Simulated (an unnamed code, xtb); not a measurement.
Ligand exchange: C3H4ClF + CH6F2Si2 → C3H5Cl + SiH2(CH3)(SiF3)

Species: C3H4ClF `C/C(Cl)=C/F`, singlet; CH6F2Si2 `C[SiH2][SiH](F)F`, singlet; C3H5Cl (2-chloropropene) `C=C(C)Cl`, singlet; SiH2(CH3)(SiF3), singlet. The partners trade F for H: C–F and Si–H bonds give way to C–H and Si–F.

Shapes, held fixed at every level: PBE0-D4/def2-TZVP. Flexible molecules stand in one conformer, not always the lowest. Programs: unnamed code, xtb 6.7.1. Electronic energies: no zero-point or thermal term.

(1) Estimate ΔE of this reaction.

Answers

(1) The highest level, CCSD(T)/CBS estimate, gives ΔE = -255.1 kJ/mol; the levels span -255.1 to -166.2. GFN2-xTB strays far from the other rows. The column of differences is taken from that level and isn't an error. No measured value is set beside it here. The CBS estimate extrapolates MP2 from def2-TZVPP and def2-QZVPP and adds CCSD(T) − MP2 in the triple-zeta set, cores frozen. Core time is wall time times threads, on shared x86 and Arm servers, and rough.

| level | kind | ΔE (kJ/mol) | less CCSD(T)/CBS estimate | core time (sum over the molecules) |
| --- | --- | --- | --- | --- |
| GFN2-xTB | semi-empirical | -166.2 | +88.9 | – |
| HF/def2-TZVPP | Hartree–Fock | -254.2 | +0.9 | – |
| PBE-D4/def2-TZVPP | GGA | -229.3 | +25.8 | 34 s |
| B3LYP-D4/def2-TZVPP | global hybrid | -242.7 | +12.4 | 67 s |
| PBE0-D4/def2-TZVPP | global hybrid | -237.5 | +17.6 | 39 s |
| wB97M-V/def2-TZVPP | range-separated hybrid | -246.1 | +9.0 | 2.4 min |
| wB97X-V/def2-TZVPP | range-separated hybrid | -240.2 | +14.9 | 1.7 min |
| CCSD(T)/def2-TZVPP | coupled cluster or CI | -250.9 | +4.2 | 31 min |
| CCSD(T)/CBS estimate | coupled cluster or CI | -255.1 | 0.0 | 36 min |

Run times, on various AMD EPYC, Arm Neoverse and Intel Xeon processors (where recorded): for example, CCSD(T)/def2-TZVPP single point in the unnamed code (4 runs, 9 to 11 atoms), 31 s to 4.2 min each on 2 to 4 threads. Each time covers all that its run computed. Some hosts were shared with other jobs. The unnamed code was a development build.
